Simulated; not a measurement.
Consider the formal hydrolysis of the Al–C bond: `[CH3][Al]([CH3])[OH]` + H₂O → `[CH3][Al]([OH])[OH]` + CH₄.

Isolated molecules relaxed with PBE0-D4/def2-TZVP; ΔE leaves out vibrations. CCSD(T)/CBS is the MP2 limit (def2-TZVPP, def2-QZVPP) plus CCSD(T) − MP2 in def2-TZVPP, frozen cores. This one scheme is used for every species. Functionals use def2-TZVPP. B3LYP here is the variant with VWN-RPA as its local correlation; programs differ in this. HSE06 is defined as in plane-wave codes. Each species was taken in one conformer, which may not be the lowest.

| level | ΔE (kcal/mol) | difference from CCSD(T)/CBS |
| --- | --- | --- |
| LDA (SPW92) | -33.1 | 1.3 |
| PBE-D4 | -32.9 | 1.5 |
| revPBE-D4 | -32.7 | 1.7 |
| BLYP-D4 | -35.6 | -1.2 |
| r2SCAN-D4 | -35.5 | -1.1 |
| B97M-V | -35.7 | -1.3 |
| PBE0-D4 | -33.2 | 1.2 |
| B3LYP-D4 | -35.8 | -1.4 |
| r2SCANh-D4 | -35.4 | -1.0 |
| r2SCAN0-D4 | -35.3 | -0.9 |
| HSE06-D4 | -33.1 | 1.3 |
| BHLYP-D4 | -36.6 | -2.2 |
| CAM-B3LYP-D4 | -36.4 | -2.0 |
| ωB97X-V | -34.9 | -0.5 |
| ωB97M-V | -34.6 | -0.2 |
| B2PLYP | -36.4 | -2.0 |
| PBE-QIDH | -34.6 | -0.2 |
| revPBE | -33.1 | 1.3 |
| BLYP | -36.2 | -1.8 |
| r2SCAN | -35.6 | -1.2 |
| B3LYP | -36.3 | -1.9 |
| r2SCANh | -35.5 | -1.1 |
| r2SCAN0 | -35.4 | -1.0 |
| HSE06 | -33.4 | 1.0 |
| BHLYP | -37.1 | -2.7 |
| CAM-B3LYP | -36.7 | -2.3 |
| LC-ωPBE | -34.5 | -0.1 |
| RPA@PBE/def2-TZVPP | -34.5 | -0.1 |
| HF/def2-SVP | -37.8 | -3.4 |
| MP2/def2-SVP | -37.2 | -2.8 |
| CCSD(T)/def2-SVP | -36.4 | -2.0 |
| HF/def2-TZVPP | -38.1 | -3.7 |
| MP2/def2-TZVPP | -35.7 | -1.3 |
| SCS-MP2/def2-TZVPP | -36.3 | -1.9 |
| CCSD(T)/def2-TZVPP | -35.0 | -0.6 |
| HF/def2-QZVPP | -38.1 | -3.7 |
| MP2/def2-QZVPP | -35.4 | -1.0 |
| HF/CBS(def2) | -38.1 | -3.7 |
| MP2/CBS(def2) | -35.1 | -0.7 |
| CCSD/CBS(def2) | -34.8 | -0.4 |
| CCSD(T)/CBS | -34.4 | 0 |

Largest T1 diagnostic among the species: 0.012.

Leaving LDA and LC-ωPBE aside and taking each functional with its dispersion term where it has one, the values spread over 3.9 kcal/mol, from BHLYP-D4 to revPBE-D4. From BLYP to BHLYP (50 % exact exchange), in def2-TZVPP and without D4, ΔE moves by −0.9 kcal/mol.

CCSD(T)/CBS has its own doubt, a few kJ/mol and more with outer-core shells, so smaller differences from it don't rank the levels.

Wall-clock times of runs on species here (3 to 11 atoms): revPBE-D4/def2-TZVPP single point (4 runs), 0.2 to 4.5 s each on 2 to 4 threads; PBE0-D4/def2-TZVPP single point (4 runs), 0.2 to 6.5 s each on 2 to 4 threads; LC-wPBE/def2-TZVPP single point, 1.4 s on 4 threads; wB97X-V/def2-TZVPP single point (4 runs), 0.5 to 18 s each on 2 to 4 threads; PBE0-D4/def2-TZVP relaxation (4 runs), 0.8 s to 1.9 min each on 2 to 4 threads; PBE0-D4/def2-TZVP vibrational analysis (4 runs), 0.8 s to 4.7 min each on 2 to 4 threads. The processor was Arm Neoverse V1 (where recorded). Some hosts were shared, and the program was a development build.
